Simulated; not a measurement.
The numbers below are computed, except where a source is named.
Species: Db III. Configuration: [Rn] 5f14 6d2 7s1 (the NIST ground configuration). Code: a radial shooting solver on a logarithmic mesh with Libxc functionals. Model: scalar-relativistic Kohn-Sham, TASK exchange with Perdew-Wang LDA correlation, spin-unpolarised, spherical densities, finite nucleus; meta-GGA in the generalised Kohn-Sham scheme; Fermi nuclear charge, rms radius 5.96 fm (estimated from 0.836 A^(1/3) + 0.57 fm).

Normalised radial functions P(r) = r R(r), r in bohr:

r,7s,6d
0.001219,0.0481,0.0000
0.001665,0.0551,0.0001
0.002257,0.0610,0.0001
0.003083,0.0651,0.0003
0.004212,0.0649,0.0007
0.005754,0.0578,0.0016
0.007861,0.0406,0.0034
0.01074,0.0113,0.0074
0.01467,-0.0287,0.0155
0.02004,-0.0705,0.0309
0.02738,-0.0943,0.0580
0.03711,-0.0749,0.0978
0.0507,0.0012,0.1459
0.06927,0.0995,0.1754
0.09463,0.1255,0.1383
0.1293,0.0062,0.0005
0.1766,-0.1585,-0.1804
0.2413,-0.1230,-0.2282
0.3296,0.1375,-0.0150
0.4503,0.2365,0.2918
0.6103,-0.0558,0.3261
0.8338,-0.3683,-0.0297
1.139,-0.2155,-0.4989
1.556,0.2915,-0.7530
2.126,0.6699,-0.7016
2.904,0.6618,-0.4722
3.968,0.3747,-0.2217
5.421,0.1190,-0.0659
7.405,0.0189,-0.0108

7s: eigenvalue -20.219 eV, 6 radial nodes at r = 0.0118, 0.0505, 0.131, 0.283, 0.585, 1.31 bohr, <r> = 2.73 bohr, 90 % of the charge inside 3.91 bohr. 6d: eigenvalue -18.104 eV, 3 radial nodes at r = 0.129, 0.334, 0.818 bohr, <r> = 2.11 bohr, 90 % of the charge inside 3.20 bohr.

The calculation behind this needed 0.14 s on one thread (processor not recorded).
